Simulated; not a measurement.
Input (PBE/def2-TZVP):

Input:
```yaml
crystal:
  periodic: [false, false, false]
  atoms:
    - {symbol: Zr, position_ang: [-0.00000000, -0.00000000, -0.29471518]}
    - {symbol: O, position_ang: [0.00000000, 0.00000000, 1.47357589]}
basis:
  gaussian:
    orbitals: def2-TZVP
hamiltonian:
  xc: {name: PBE}
total_charge: -1
magnetization: {spin_polarized: true, initial_magnetization: 1}
relax: {f_tol: 0.003, max_steps: 100}
```

End of the output:

```
472 factors; their error is unknown
mean field: 0.17 GiB planned
mean field evaluation 1: about -3319.9645 eV, gradient 4.4e1 eV
mean field evaluation 2: about -3276.3564 eV, gradient 1.1e2 eV
mean field evaluation 4: about -3326.6836 eV, gradient 6.5e0 eV
mean field evaluation 8: about -3326.9866 eV, gradient 8.5e-2 eV
mean field evaluation 16: about -3326.9868 eV, gradient 1.5e-4 eV
mean field evaluation 32: about -3326.9889 eV, gradient 7.9e-3 eV
mean field evaluation 64: about -3326.3725 eV, gradient 7.2e-1 eV
mean field evaluation 96: about -3326.5695 eV, gradient 2.7e0 eV
mean field evaluation 128: about -3326.9868 eV, gradient 1.4e-5 eV
mean field -3326.98683799 eV, -122.2645111835 hartree, gradient 1.4e-5 eV, S^2 0.780583; 11 other end points of the search recorded, 0 dependent functions left out
the calculation of the forces begins
reference -3326.98686905 eV, -122.2645123249 hartree; 11, 10 occupied and 60, 61 virtual orbitals, 472 factors
relax step   1: F+E_penalty+E_count = -3326.98683799 eV  Δ(F+E_penalty+E_count) = +0.000e0 eV  max|allowed force component| = 4.112e-2 eV/Å  Δτ_max = 0.0000 Å  (335 SCF iters, accepted)
these checks for a lower state are left out or cut short: starts, cluster_reference, orbital_swaps, neighbouring_geometries, increment
integrals: 0.01 GiB planned
472 factors; their error is unknown
mean field: 0.17 GiB planned
mean field -3326.98685845 eV, -122.2645119352 hartree, gradient 4.8e-6 eV, S^2 0.780647; 0 other end points of the search recorded, 0 dependent functions left out
the calculation of the forces begins
reference -3326.98688952 eV, -122.2645130770 hartree; 11, 10 occupied and 60, 61 virtual orbitals, 472 factors
relax step   2: F+E_penalty+E_count = -3326.98685845 eV  Δ(F+E_penalty+E_count) = -2.046e-5 eV  max|allowed force component| = 7.526e-3 eV/Å  Δτ_max = 0.0004 Å  (34 SCF iters, accepted)
these checks for a lower state are left out or cut short: starts, cluster_reference, orbital_swaps, neighbouring_geometries, increment
integrals: 0.01 GiB planned
472 factors; their error is unknown
mean field: 0.17 GiB planned
mean field -3326.98685916 eV, -122.2645119614 hartree, gradient 3.8e-6 eV, S^2 0.780661; 0 other end points of the search recorded, 0 dependent functions left out
the calculation of the forces begins
reference -3326.98689023 eV, -122.2645131032 hartree; 11, 10 occupied and 60, 61 virtual orbitals, 472 factors
relax step   3: F+E_penalty+E_count = -3326.98685916 eV  Δ(F+E_penalty+E_count) = -7.111e-7 eV  max|allowed force component| = 7.713e-6 eV/Å  Δτ_max = 0.0001 Å  (31 SCF iters, accepted)
integrals: 0.01 GiB planned
472 factors; their error is unknown
mean field: 0.17 GiB planned
mean field evaluation 160: about -3326.9869 eV, gradient 2.4e-3 eV
mean field evaluation 192: about -3326.3298 eV, gradient 4.8e-1 eV
mean field evaluation 224: about -3325.4027 eV, gradient 7.7e-1 eV
mean field evaluation 256: about -3326.4433 eV, gradient 4.3e0 eV
mean field -3326.98685916 eV, -122.2645119614 hartree, gradient 3.7e-6 eV, S^2 0.780661; 14 other end points of the search recorded, 0 dependent functions left out
the calculation of the forces begins
reference -3326.98689023 eV, -122.2645131032 hartree; 11, 10 occupied and 60, 61 virtual orbitals, 472 factors
Total energy: -3326.98689023 eV, -122.2645131032 hartree
Atom 0 at     0.000000     0.000000    -0.295230 Å, force    -0.000000     0.000000    -0.000008 eV/Å
Atom 1 at    -0.000000    -0.000000     1.474091 Å, force     0.000000    -0.000000     0.000008 eV/Å
Dipole moment:    -0.000000    -0.000000     0.038477 e Å
```

The spin state was set by rule; other spins were not relaxed.
